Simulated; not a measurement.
A set of 12 reactions (redistribution), with CCSD(T)/CBS values in kJ/mol:

| reaction | ΔE |
| --- | --- |
| `[O]=[Ta]([OH])([OH])[Cl]` + `B[SiH]([SiH3])Cl` → `[O]=[Ta]([OH])([Cl])[Cl]` + `B[SiH](O)[SiH3]` | -14.6 |
| `O[SiH]([SiH3])[TeH]` + `C[SiH](N)[GaH2]` → `O[SiH]([SiH3])[GaH2]` + `C[SiH](N)[TeH]` | -2.5 |
| `[CH3][Ge]([F])([SiH3])[Cl]` + `[F][Ge][Cl]` → `[CH3][Ge]([F])([F])[SiH3]` + `[Cl][Ge][Cl]` | 4.4 |
| `F[SiH2]C[SiH2]F` + `C[CH]([AlH2])CN` → `C[CH]([AlH2])[SiH2]F` + `NCC[SiH2]F` | -20.0 |
| `B[SiH](C)BF` + `[SiH3][O][GeH3]` → `FB[O][GeH3]` + `B[SiH](C)[SiH3]` | -87.9 |
| `BO[SiH2]C#C` + `[SiH3]SS[SiH3]` → `BO[SiH2]S[SiH3]` + `C#CS[SiH3]` | -29.0 |
| `BO[SiH2]C#C` + `[OH][Ti]([F])([F])[F]` → `BO[SiH2]F` + `C#[C][Ti]([OH])([F])[F]` | 24.3 |
| `[SiH3][SbH][SiH3]` + `CO[SiH](C)F` → `[F][SbH][SiH3]` + `CO[SiH](C)[SiH3]` | 194.4 |
| `O[SiH](F)N[SiH2]F` + `[CH3][AlH][CH2][GeH3]` → `[CH3][AlH][CH2][SiH2]F` + `O[SiH](F)[NH][GeH3]` | 42.8 |
| `O[Si](Cl)(Br)Br` + `FB(Br)Br` → `O[Si](F)(Cl)Br` + `BrB(Br)Br` | 4.7 |
| `[SiH3][Se][GeH3]` + `C/C(BN)=C\F` → `NB[Se][SiH3]` + `C/[C]([GeH3])=C\F` | 36.6 |
| `[CH3][V](=[NH])([F])[Cl]` + `CCS[SiH2]Cl` → `[NH]=[V]([F])([Cl])[Cl]` + `CCS[SiH2]C` | -29.1 |

Calculated with an electronic-structure code (gas phase, PBE0-D4/def2-TZVP geometries, no zero-point term in ΔE). CCSD(T)/CBS is the MP2 limit (def2-TZVPP, def2-QZVPP) plus CCSD(T) − MP2 in def2-TZVPP, frozen cores. Double bonds are as drawn, so ΔE can hold a change between cis and trans. Functionals use def2-TZVPP. B3LYP here is the variant with VWN-RPA as its local correlation; programs differ in this. Elements past krypton have def2 core potentials. For Br, Ga, Ge, Sb, Se, Ta, Te, Ti, V outer-core shells are correlated without core-valence functions, which leaves a few kJ/mol of doubt a bond. Scalar relativity is left out up to krypton. One conformer a species, not always the lowest. Close contacts that the SMILES don't draw, and that count in the energies: F···Al 2.07 Å in `C[CH]([AlH2])[SiH2]F`.

(1) Give the mean, mean absolute and largest difference (level minus CCSD(T)/CBS, kJ/mol) for: PBE-D4, PBE0-D4, B3LYP-D4, ωB97X-V, B2PLYP, PBE, r2SCAN, MP2/def2-TZVPP, SCS-MP2/def2-TZVPP, CCSD(T)/def2-TZVPP, HF/def2-QZVPP, SCS-MP2/def2-QZVPP, MP2/CBS(def2), CCSD/CBS(def2). (Best estimate.)

The largest T1 diagnostic in the set is 0.031, for `[NH]=[V]([F])([Cl])[Cl]` (customary mark 0.02).

CCSD(T)/CBS is a level of theory with its own doubt, and the functionals carry their triple-zeta basis error, so these figures describe this set and don't rank the functionals.

Results:

(1) The calculation gave: 
```tsv
level	mean	mean absolute	largest
PBE-D4	-3.0	9.4	-23.7
PBE0-D4	-1.2	6.7	14.9
B3LYP-D4	-0.5	5.1	-14.2
ωB97X-V	0.2	5.7	15.2
B2PLYP	-1.7	4.6	-24.7
PBE	-3.0	9.2	-24.7
r2SCAN	-2.0	6.5	-15.6
MP2/def2-TZVPP	-2.9	7.4	-36.8
SCS-MP2/def2-TZVPP	-1.8	4.8	-25.8
CCSD(T)/def2-TZVPP	-0.8	2.2	-4.9
HF/def2-QZVPP	4.5	6.7	16.6
SCS-MP2/def2-QZVPP	-1.5	4.0	-23.2
MP2/CBS(def2)	-2.1	5.4	-31.9
CCSD/CBS(def2)	1.6	1.9	9.9
```

Wall-clock times of runs on species here (3 to 15 atoms): PBE-D4/def2-TZVPP single point (47 runs), 0.65 to 4.6 s each on 2 to 4 threads, plus one NVIDIA H100 GPU for 4 of the runs; B3LYP-D4/def2-TZVPP single point (47 runs), 1.1 to 9 s each on 2 to 4 threads, plus one NVIDIA H100 GPU for 4 of the runs; wB97X-V/def2-TZVPP single point (47 runs), 1.9 to 13 s each on 2 to 4 threads, plus one NVIDIA H100 GPU for 4 of the runs; MP2/def2-QZVPP single point (46 runs), 3 to 43 s each on 2 to 4 threads, plus one NVIDIA H100 GPU for 6 of the runs; PBE0-D4/def2-TZVP relaxation (47 runs), 6 s to 1.7 min each on 2 to 4 threads, plus one NVIDIA H100 GPU for 6 of the runs; CCSD(T)/def2-TZVPP single point (47 runs), 2.9 s to 14 min each on 2 to 4 threads, plus one NVIDIA H100 GPU for 6 of the runs. They ran on various AMD EPYC, Arm Neoverse and Intel Xeon processors (where recorded). Some hosts and some GPUs were shared, so the times are rough. The program was a development build.
